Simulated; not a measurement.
Reactions of C4H10S, SMILES `CCC(C)S`.

Calculated with an electronic-structure code (gas phase, PBE0-D4/def2-TZVP geometries, no zero-point term in ΔE). CBS: MP2 limit from def2 TZ/QZ plus the TZ coupled-cluster correction, frozen cores. This one scheme is used for every species. DFT in def2-TZVPP. No spin–orbit coupling; open shells (•) take unrestricted orbitals. Elements past krypton have def2 core potentials. For Sn outer-core shells are correlated without core-valence functions, which leaves a few kJ/mol of doubt a bond. Each species was taken in one conformer, which may not be the lowest.

```tsv
reaction	PBE-D4 (kJ/mol)	PBE0-D4 (kJ/mol)	r2SCAN-D4 (kJ/mol)	ωB97M-V (kJ/mol)	CCSD(T)/CBS(def2) (kJ/mol)
`CCC(C)S` → `[CH2]` (triplet) + `CCCS`	446	438	418	444	443
`CCC(C)S` → `CCSCC`	4	6	7	9	10
`CCC(C)S` + CH₃SH → `CSC(C)S` + ethane	0	4	4	7	7
`CCC(C)S` → `CCCCS`	6	5	6	6	7
`CCC(C)S` → `C[CH]CC`• + `[SH]`•	323	316	299	327	331
`CCC(C)S` + `[OH][AlH2]` → `CC[O][AlH2]` + `CCS`	47	49	48	50	57
`CCC(C)S` + propane → `CC(C)C(C)S` + ethane	2	2	1	0	-1
`CCC(C)S` + H₂O → `CCC(O)S` + CH₄	22	27	20	25	34
`CCC(C)S` + `[F][SnH3]` → `C[CH2][SnH2][F]` + `CCS`	-19	-16	-17	-15	-21
`CCC(C)S` + H₂ → `CCCS` + CH₄	-62	-64	-63	-63	-60
```

Largest T1 diagnostic: 0.014, for `[F][SnH3]`.

Wall times of runs on species here: PBE0-D4/def2-TZVP vibrational analysis (17 runs), 0.15 s to 4.7 min each. They ran on 2 to 4 threads of various AMD EPYC, Arm Neoverse and Intel Xeon processors (where recorded). Some shared hosts; development build.
